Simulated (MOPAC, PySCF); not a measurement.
C10H8 with the pieces (SMILES) c1ccc2cccc-2cc1, neutral singlet in the gas phase. 

Z-matrix (Å, degrees):
```
C
C 1 1.3934
H 2 1.0957 1 115.16
C 2 1.3993 3 115.77 1 -180.00
H 4 1.0938 2 115.70 3 0.00
C 4 1.3994 5 115.66 2 180.00
H 6 1.0950 4 115.07 5 0.00
C 6 1.3994 7 115.07 4 180.00
H 8 1.0938 6 115.66 7 0.00
C 8 1.3993 9 115.70 6 -180.00
C 10 1.3934 8 129.07 9 -180.00
H 10 1.0957 11 115.16 1 -180.00
C 11 1.4085 10 126.07 12 0.00
H 13 1.0897 11 125.04 10 0.00
C 13 1.4072 14 126.46 11 -180.00
H 15 1.0912 13 125.07 14 0.00
C 15 1.4072 16 125.07 13 180.00
H 17 1.0897 15 126.46 16 0.00
```
Charge 0, multiplicity 1.

All levels are single points at this geometry (B3LYP-D3(BJ)/def2-SVP); Pople sets use spherical d functions. Orbital energies aren't observables, and empty levels follow the basis.

AM1 in MOPAC gives dipole (D) = 1.83.

Problem. Estimate the dipole (D) from each of these levels: B3LYP-D3(BJ)/def2-TZVP in PySCF; CAM-B3LYP-D3(BJ)/def2-TZVP in PySCF; PBE-D3(BJ)/def2-TZVP in PySCF; PBE/6-31G* in PySCF; HF/6-31G* in PySCF; PM3 in MOPAC; PM6 in MOPAC; PM7 in MOPAC.

Solution. 
```json
[
 {"level": "B3LYP-D3(BJ)/def2-TZVP in PySCF", "dipole (D)": "1.04"},
 {"level": "CAM-B3LYP-D3(BJ)/def2-TZVP in PySCF", "dipole (D)": "1.23"},
 {"level": "PBE-D3(BJ)/def2-TZVP in PySCF", "dipole (D)": "0.91"},
 {"level": "PBE/6-31G* in PySCF", "dipole (D)": "0.94"},
 {"level": "HF/6-31G* in PySCF", "dipole (D)": "1.51"},
 {"level": "PM3 in MOPAC", "dipole (D)": "1.80"},
 {"level": "PM6 in MOPAC", "dipole (D)": "1.97"},
 {"level": "PM7 in MOPAC", "dipole (D)": "2.05"}
]
```
